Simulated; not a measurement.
Relaxation of C₄H₆BCl (12 atoms, charge 0, multiplicity 1), to a largest force component of 0.015 eV/Å in at most 40 steps.

Level of theory: RKS PBE-D4/STO-3G.

```xyz
12
Properties=species:S:1:pos:R:3:forces:R:3
C -2.598 0.057 0.479 -9.40 0.41 1.85
C -1.468 0.037 0.241 9.54 -0.29 -2.00
B 0.011 -0.037 -0.059 1.22 -0.96 0.18
C 0.816 -1.443 -0.247 -2.38 1.99 -2.43
C 0.898 1.292 -0.201 0.10 -1.34 -0.61
Cl 0.891 2.200 1.359 -0.07 0.65 1.21
H -3.658 0.159 0.669 -0.23 -0.11 0.11
H 1.261 -1.399 -1.284 -0.17 -0.15 0.66
H 0.114 -2.279 -0.217 0.21 -0.63 0.35
H 1.624 -1.481 0.435 1.45 -0.47 1.45
H 0.448 1.938 -0.956 0.00 0.67 -0.65
H 1.964 1.063 -0.438 -0.28 0.23 -0.13
```

Problem. Where does it end, and by what steps?

Solution. The forces met the threshold. The force dipped under the threshold on the way, but the program's further checks kept it going. Limits of this set-up: minimal basis. After 24 steps the energy has fallen by 0.638 eV; H9 moved furthest, 0.84 Å. The start is strongly strained (largest force component 10 eV/Å).

| step | energy less start (eV) | largest force component (eV/Å) | accepted |
| --- | --- | --- | --- |
| 0 | 0.0000 | 9.539 | yes |
| 1 | -0.5294 | 1.377 | yes |
| 2 | -0.5603 | 0.475 | yes |
| 3 | -0.5694 | 0.144 | yes |
| 4 | -0.5767 | 0.280 | yes |
| 5 | -0.5884 | 0.465 | yes |
| 6 | -0.6022 | 0.398 | yes |
| 7 | -0.6214 | 0.080 | yes |
| 8 | -0.6195 | 0.250 | no |
| 9 | -0.6251 | 0.047 | yes |
| 10 | -0.6274 | 0.132 | yes |
| 11 | -0.6292 | 0.072 | yes |
| 12 | -0.6315 | 0.108 | yes |
| 13 | -0.6325 | 0.227 | yes |
| 14 | -0.6323 | 0.275 | no |
| 15 | -0.6351 | 0.025 | yes |
| 16 | -0.6361 | 0.010 | yes |
| 17 | -0.6322 | 0.387 | no |
| 18 | -0.6369 | 0.043 | yes |
| 19 | -0.6367 | 0.141 | no |
| 20 | -0.6372 | 0.038 | yes |
| 21 | -0.6375 | 0.045 | yes |
| 22 | -0.6376 | 0.040 | yes |
| 23 | -0.6376 | 0.024 | yes |
| 24 | -0.6377 | 0.012 | yes |

```xyz
12
Properties=species:S:1:pos:R:3
C -2.656 0.097 0.225
C -1.438 0.059 0.086
B 0.066 -0.002 -0.106
C 0.830 -1.385 -0.150
C 0.866 1.359 -0.282
Cl 1.158 1.481 1.574
H -3.737 0.132 0.348
H 0.713 -1.815 -1.169
H 0.409 -2.127 0.552
H 1.913 -1.285 0.039
H 0.313 2.274 -0.578
H 1.867 1.321 -0.759
```

Whether the end is a true minimum wasn't checked by a vibrational analysis.

The run took 64 s on 1 thread of Arm Neoverse V2 (shared host), peak memory 0.12 GiB.
